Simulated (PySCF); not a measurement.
Molfile (atoms numbered from 1):
```
C8H12
     RDKit          3D

 20 19  0  0  0  0  0  0  0  0999 V2000
    1.6835   -0.4884   -1.4580 C   0  0  0  0  0  0  0  0  0  0  0  0
    1.4385   -1.1829   -0.3534 C   0  0  0  0  0  0  0  0  0  0  0  0
    0.6090   -0.7367    0.7591 C   0  0  0  0  0  0  0  0  0  0  0  0
    0.3531   -1.5544    1.7821 C   0  0  0  0  0  0  0  0  0  0  0  0
    0.0485    0.6364    0.7360 C   0  0  0  0  0  0  0  0  0  0  0  0
    0.8296    1.7057    0.7743 C   0  0  0  0  0  0  0  0  0  0  0  0
   -1.4499    0.7316    0.6525 C   0  0  0  0  0  0  0  0  0  0  0  0
   -1.9387    0.3532   -0.7460 C   0  0  0  0  0  0  0  0  0  0  0  0
    1.2781    0.4978   -1.6101 H   0  0  0  0  0  0  0  0  0  0  0  0
    2.3003   -0.8834   -2.2473 H   0  0  0  0  0  0  0  0  0  0  0  0
    1.8562   -2.1760   -0.2388 H   0  0  0  0  0  0  0  0  0  0  0  0
   -0.2485   -1.2469    2.6205 H   0  0  0  0  0  0  0  0  0  0  0  0
    0.7528   -2.5541    1.8208 H   0  0  0  0  0  0  0  0  0  0  0  0
    0.4234    2.7038    0.7702 H   0  0  0  0  0  0  0  0  0  0  0  0
    1.9023    1.6251    0.8260 H   0  0  0  0  0  0  0  0  0  0  0  0
   -1.7705    1.7480    0.8877 H   0  0  0  0  0  0  0  0  0  0  0  0
   -1.8967    0.0510    1.3805 H   0  0  0  0  0  0  0  0  0  0  0  0
   -3.0250    0.3895   -0.7914 H   0  0  0  0  0  0  0  0  0  0  0  0
   -1.5382    1.0435   -1.4853 H   0  0  0  0  0  0  0  0  0  0  0  0
   -1.6128   -0.6523   -1.0030 H   0  0  0  0  0  0  0  0  0  0  0  0
  1  2  2  0
  2  3  1  0
  3  4  2  0
  3  5  1  0
  5  6  2  0
  5  7  1  0
  7  8  1  0
  1  9  1  0
  1 10  1  0
  2 11  1  0
  4 12  1  0
  4 13  1  0
  6 14  1  0
  6 15  1  0
  7 16  1  0
  7 17  1  0
  8 18  1  0
  8 19  1  0
  8 20  1  0
M  END
```

Geometry: GFN2-xTB; GIAO absolute shieldings from PySCF 2.14.0 with density-fitted response routines, gas phase, non-relativistic, averaged over equivalent atoms.

At HSE06/STO-3G (52 basis functions, roughly 40 core-seconds):
```json
{"atoms": "C3", "σ (ppm)": "117.2"}
{"atoms": "C5", "σ (ppm)": "119.0"}
{"atoms": "C2", "σ (ppm)": "121.3"}
{"atoms": "C4", "σ (ppm)": "131.4"}
{"atoms": "C1", "σ (ppm)": "131.8"}
{"atoms": "C6", "σ (ppm)": "133.5"}
{"atoms": "C7", "σ (ppm)": "201.3"}
{"atoms": "C8", "σ (ppm)": "216.1"}
{"atoms": "H11", "σ (ppm)": "26.58"}
{"atoms": "H10", "σ (ppm)": "27.61"}
{"atoms": "H13", "σ (ppm)": "27.69"}
{"atoms": "H14", "σ (ppm)": "27.80"}
{"atoms": "H12", "σ (ppm)": "27.86"}
{"atoms": "H9", "σ (ppm)": "27.96"}
{"atoms": "H15", "σ (ppm)": "28.12"}
{"atoms": "H16/H17", "σ (ppm)": "31.06"}
{"atoms": "H18/H19/H20", "σ (ppm)": "32.32"}
```

Estimate the result of repeating the calculation with PBE0/3-21G.

Answers


| atoms | σ at PBE0/3-21G | change |
| --- | --- | --- |
| C3 | 74.5 | -42.7 |
| C5 | 76.1 | -42.9 |
| C2 | 83.2 | -38.1 |
| C4 | 101.8 | -29.6 |
| C1 | 100.1 | -31.7 |
| C6 | 103.4 | -30.1 |
| C7 | 174.1 | -27.2 |
| C8 | 192.9 | -23.2 |
| H11 | 26.55 | -0.03 |
| H10 | 27.55 | -0.06 |
| H13 | 27.73 | +0.04 |
| H14 | 27.53 | -0.27 |
| H12 | 27.78 | -0.08 |
| H9 | 27.21 | -0.75 |
| H15 | 27.89 | -0.23 |
| H16/H17 | 30.73 | -0.33 |
| H18/H19/H20 | 31.98 | -0.34 |

The largest change is at C5 (fully substituted alkene carbon). Cost: 96 basis functions, of the order of 29 core-seconds. The order of the carbon signals changes between the two levels.
